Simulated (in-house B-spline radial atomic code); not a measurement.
What moves the levels of Mc II (Mc+) ([Rn] 5f14 6d10 7s2 7p2)? Level of theory: Dirac-Hartree-Fock, average of configuration, Fermi nucleus of rms radius 6.10357 fm; calculated with an all-electron radial atomic-structure program (B-spline basis).

Baseline run (computed): total energy -50948.0345 hartree, 1s1/2 at -7608.011 hartree, 7p3/2 at -12.598 eV with <r> = 3.231 bohr.

Scaling the speed of light c (a factor of 100 is close to the non-relativistic limit):

```
c/c0  ΔE (hartree)  7p3/2 level (eV)  7p3/2 <r> (bohr)
0.95       -1426.3          -12.3785             3.256
0.98       -516.81          -12.5163              3.24
1.02        459.27          -12.6731             3.223
   2        6080.9          -13.6107             3.184
 100        7367.1          -13.7971             3.189
```

Changing the nucleus:

```json
{"nucleus": "Gaussian nucleus of rms radius 6.10357 fm", "ΔE (eV)": "-71.4"}
{"nucleus": "uniform spherical nucleus of rms radius 6.10357 fm", "ΔE (eV)": "12.8"}
{"nucleus": "Gaussian nucleus of rms radius 0.01 fm", "ΔE (eV)": "-6570"}
{"nucleus": "Fermi nucleus of rms radius 5.9815 fm", "ΔE (eV)": "-138"}
{"nucleus": "Fermi nucleus of rms radius 6.2256 fm", "ΔE (eV)": "138"}
```

A larger nucleus binds the electrons less, roughly as the density at the nucleus times the change of the nuclear <r²>. At equal rms radius the shape enters only through higher moments. A radius of 0.01 fm is nearly a point.

Question: The nuclear charge is raised by 0.1. What does the Hellmann-Feynman theorem predict for the energy, and what is found?

Answer: dE/dZ ≈ -Σ<1/r>, which is -1246.28 at the start and -1248.91 at the end; their mean times 0.1 is -124.76 hartree, and the two runs differ by -124.64 hartree. The gap comes from the finite nucleus, inside which the potential is weaker than 1/r.

Cost: 12 timed runs behind this took 1.3 to 5.9 s of wall time each (median 2.5 s), on one thread (processor not recorded).
